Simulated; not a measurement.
Reactions of `CN1BCC1`.

Program: an electronic-structure code. Geometries: PBE0-D4/def2-TZVP. ΔE: electronic, gas phase. CCSD(T)/CBS adds triple-zeta CCSD(T) − MP2 to the extrapolated MP2 energy (def2 sets, frozen cores). This one scheme is used for every species, atoms too. For atomizations the MP2-based limit and the directly extrapolated one differ by several kJ/mol either way, and by 10 to 25 for some Ge, Se and Sn compounds, so smaller differences from it don't rank the levels. DFT in def2-TZVPP. Open shells (•) are unrestricted, without spin–orbit coupling. Spin–orbit coupling would lower the free atoms: a little for B, C. Each species was taken in one conformer, which may not be the lowest.

| reaction | ωB97X-V (kJ/mol) | r2SCAN-D4 (kJ/mol) | PBE-D4 (kJ/mol) |
| --- | --- | --- | --- |
| `CN1BCC1` → B• + 3 C• + 8 H• + N• | 5178 | 5174 | 5291 |
| `CN1BCC1` → `BNCC=C` | 9 | 4 | 10 |
| `CN1BCC1` → `C/C=C\BN` | -68 | -83 | -73 |
| `CN1BCC1` → `BN(C)C=C` | 12 | 1 | 8 |
| `CN1BCC1` → `CC1(C)BN1` | 65 | 59 | 62 |
| `CN1BCC1` → `C=CB(C)N` | -99 | -115 | -103 |
| `CN1BCC1` → `CN1CBC1` | 173 | 177 | 177 |
| `CN1BCC1` → `NCC1BC1` | 186 | 183 | 189 |
| `CN1BCC1` → `BNC(=C)C` | -23 | -37 | -28 |
| `CN1BCC1` + `CB[SiH2]O` → `CB[SiH2]OC` + `B1CCN1` | 35 | 39 | 40 |

Give the CCSD(T)/CBS values in the same order. (An estimate is asked.)

Computed: 5144, -4, -83, -1, 63, -117, 179, 189, -35, 40 kJ/mol.

Largest T1 diagnostic: 0.014, for B•.

Wall-clock times of runs on species here (10 to 14 atoms): PBE-D4/def2-TZVPP single point (12 runs), 1.7 to 3.5 s each; PBE0-D4/def2-TZVP vibrational analysis (9 runs), 79 s to 3.8 min each. They ran on 2 to 4 threads of various AMD EPYC, Arm Neoverse and Intel Xeon processors (where recorded). Some hosts were shared, so the times are rough. The program was a development build.
